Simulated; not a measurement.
Reaction (ligand exchange at a B–F bond): `CB(N)F` + NH₃ → `CB(N)N` + H–F

Gas-phase electronic energies from the program, PBE0-D4/def2-TZVP geometries. CBS: MP2 limit from def2 TZ/QZ plus the TZ coupled-cluster correction, frozen cores. This one scheme is used for every species. Functionals use def2-TZVPP. One conformer a species, not always the lowest.

`CB(N)F`:

Z-matrix (Å, degrees):
```
C
B 1 1.566
H 1 1.094 2 110.2
H 1 1.091 2 113.8 3 -121.5
H 1 1.094 2 110.2 3 116.9
N 2 1.396 1 124.5 3 121.2
F 2 1.347 1 118.6 3 -58.8
H 6 1.006 2 122.4 1 -180.0
H 6 1.003 2 123.0 1 0.0
```

NH₃:

Z-matrix (Å, degrees):
```
N
H 1 1.013
H 1 1.013 2 107.1
H 1 1.013 2 107.1 3 -114.5
```

`CB(N)N`:

```xyz
11

C    -1.016    0.552   -0.746
B     0.158   -0.067    0.116
N     1.404   -0.350   -0.494
N    -0.052   -0.356    1.486
H    -1.693    1.170   -0.149
H    -0.651    1.167   -1.572
H    -1.622   -0.247   -1.187
H     2.183   -0.773   -0.021
H     1.580   -0.153   -1.461
H    -0.923   -0.163    1.943
H     0.633   -0.779    2.087
```

H–F:

Z-matrix (Å, degrees):
```
F
H 1 0.920
```

CCSD(T)/CBS gives +0.53 eV.

Problem. Another level gave +0.62 eV. Which?
A. HF/def2-TZVPP
B. PBE-D4/def2-TZVPP
C. BLYP/def2-TZVPP
D. B2PLYP/def2-TZVPP

Solution. D. B2PLYP 0.62, PBE-D4 0.55, BLYP 0.67, HF/def2-TZVPP 0.73 eV.

Largest T1 diagnostic among the species: 0.011.

At CCSD(T), def2-SVP lies +0.16 eV from the extrapolated value and def2-TZVPP +0.04 eV. Leaving LDA and LC-ωPBE aside and taking each functional with its dispersion term where it has one, the values, not all of them listed here, spread over 0.19 eV, from revPBE-D4 to B97M-V. LDA lies −0.08 eV from PBE without D4. In def2-TZVPP, CCSD(T) changes the Hartree–Fock value by −0.16 eV (the triples alone add −0.02 eV) and MP2 changes it by −0.21 eV.

CCSD(T)/CBS has its own doubt, a few kJ/mol and more with outer-core shells, so smaller differences from it don't rank the levels.

Wall-clock times of runs on species here (2 to 11 atoms): LC-wPBE/def2-TZVPP single point, 0.75 s on 2 threads; PBE-D4/def2-TZVPP single point (4 runs), 0.2 to 2.2 s each on 2 threads; CCSD(T)/def2-TZVPP single point (4 runs), 0.25 to 4 s each on 2 threads, plus one NVIDIA H100 GPU for 2 of the runs; PBE0-D4/def2-TZVP vibrational analysis (4 runs), 1.2 s to 2.3 min each on 2 threads. The processor was AMD EPYC 7R13 (where recorded). Some hosts and some GPUs were shared, and the program was a development build.
